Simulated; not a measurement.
C₃H₉ITi⁺, that is TiIMe3 with one electron fewer, relaxed as a doublet with UKS PBE-D4/def2-SVP, starting from the PBE-D4/def2-SVP geometry of the neutral singlet. Force threshold 0.02 eV/Å.

In the def2 sets I takes a core potential; there is no spin–orbit coupling.

Start:

Cartesian coordinates in Å:
```
Ti 0.447 0.291 -0.142
I 2.548 1.658 -0.810
C 0.748 -0.750 1.602
H 1.627 -1.423 1.499
H -0.162 -1.355 1.811
H 0.923 -0.041 2.440
C -0.055 -1.073 -1.591
H -0.273 -0.551 -2.547
H -0.961 -1.625 -1.254
H 0.781 -1.790 -1.744
C -1.182 1.505 0.145
H -1.440 2.025 -0.804
H -0.965 2.259 0.932
H -2.038 0.869 0.465
```

```tsv
step	energy (eV)	largest force component (eV/Å)	SCF passes
1	-34450.1764	0.712	71
2	-34450.2801	0.542	33
3	-34450.3048	0.404	34
4	-34450.3254	0.239	36
5	-34450.3273	0.288	38
6	-34450.3442	0.209	33
7	-34450.3516	0.132	35
8	-34450.3564	0.199	36
9	-34450.3622	0.119	29
10	-34450.3658	0.038	28
11	-34450.3671	0.123	32
13	-34450.3705	0.079	26
15	-34450.3737	0.126	33
17	-34450.3790	0.302	39
19 (rejected)	-34450.3775	0.343	36
21	-34450.3990	0.237	37
23 (rejected)	-34450.3991	0.550	30
25	-34450.4328	0.174	28
27	-34450.4421	0.095	26
29	-34450.4447	0.042	26
31	-34450.4450	0.069	26
33	-34450.4461	0.043	24
35	-34450.4465	0.011	25
```

Force components are those of the run's own axes.

End:

```xyz
14

Ti    0.297   -0.029   -0.073
I     2.311    1.330   -0.729
C     0.882   -0.593    1.889
H     1.695   -1.333    1.734
H    -0.121   -1.038    2.103
H     1.144    0.235    2.572
C    -0.094   -0.986   -1.931
H    -0.195   -0.327   -2.811
H    -1.072   -1.385   -1.566
H     0.716   -1.739   -2.014
C    -1.180    1.303    0.169
H    -1.386    1.841   -0.782
H    -0.930    2.029    0.972
H    -2.067    0.692    0.465
```

By distances, no bond broke or formed. The bond that changes most is Ti1–I2, from 2.59 to 2.52 Å (atoms count from 1).

No frequencies were taken in this run, so the end may be a saddle point.

Hardware: 4 threads of Intel Xeon on a shared host. Wall time 2.9 min.
